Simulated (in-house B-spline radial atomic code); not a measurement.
The numbers below are computed, except where a source is named.
Extrapolating the RPA correlation energy in partial waves: Bh

All-electron RPA on Hartree-Fock orbitals from an all-electron radial atomic-structure program (B-spline basis), scalar-relativistic (spin-free one-electron X2C), finite nucleus, configuration [Rn] 5f14 6d5 7s2, highest spin. Without the two-electron picture change, the correlation of inner shells comes somewhat too large for so heavy an element. With empty states up to angular momentum L the sums are:

```tsv
L	E_c(L) (hartree)
5	-8.090640
6	-8.733640
7	-9.085674
8	-9.291065
```

For large l each further wave adds A/(l + 1/2)⁴, because the basis must build the cusp where two electrons meet.

**Question.** Estimate the limit from L = 7 and L = 8.

**Answer.** Wave 8 adds -0.205391, against a sum of (l + 1/2)⁻⁴ of 1.91569e-04, so A = -1072.2. The sum over l > 8 is ζ(4, 9.5) = 4.5445e-04, close to 1/(3 × 9³) = 4.5725e-04. The tail is -0.487245 and the limit -9.77831 hartree.

**Question.** How good is the estimate?

**Answer.** A run to L = 11 sums to -9.53909 and extrapolates to -9.70352 hartree, 18.37 millihartree from the run before, so it has not settled and is itself too deep. The estimate differs from that by -74.79 millihartree, while the bare sum at L = 8 misses 412.5 millihartree (4.3 %).

Time and hardware: 7 timed runs behind this needed 11 to 22 s of wall time each (median 17 s), on one thread (processor not recorded).
